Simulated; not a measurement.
Species: the mendelevium ion Md71+. Configuration: [Ar] 3d10 4s2.

All-electron calculation, scalar-relativistic Kohn-Sham, PBE, spin-unpolarised, spherical densities, finite nucleus; Fermi nuclear charge, rms radius 5.89 fm (estimated from 0.836 A^(1/3) + 0.57 fm). Program: a radial shooting solver on a logarithmic mesh with Libxc functionals.

Energy parts (eV):
part                       energy
total                  -839496.55
kinetic                1058087.29
electron-nucleus      -2006518.31
Hartree                 118958.67
exchange-correlation    -10024.21

Orbitals (lengths in bohr, moments of r in powers of bohr; r(max) is where P^2 peaks):
orbital  occ.  eigenvalue (eV)    r(max)       <r^4>
1s          2        -151090.1  0.006776   1.170e-07
2s          2        -33160.37   0.04150  0.00001509
2p          6        -27491.89   0.03653  0.00001522
3s          2        -11911.09    0.1173   0.0004930
3p          6        -10344.94    0.1220   0.0006146
3d         10        -9236.119   0.09967   0.0004604
4s          2        -5926.576    0.2460    0.006610

The highest occupied level is 4s at -5926.6 eV. The electron density at the nucleus is 1.499e+07 e/bohr^3 (large components only). The density falls to 0.001 e/bohr^3 at r = 0.62 bohr. For comparison, the ionisation energy in NIST's Atomic Spectra Database is 5930 eV (theoretical). In exact Kohn-Sham theory the highest level is minus the ionisation energy, but local and semilocal functionals leave it too shallow, through self-interaction and a potential that decays too fast; potentials with the right tail come closer.

Beside tabulated values, note that scalar-relativistic runs lack spin-orbit coupling.

The calculation behind this took 0.11 s (wall time) on one thread (processor not recorded).
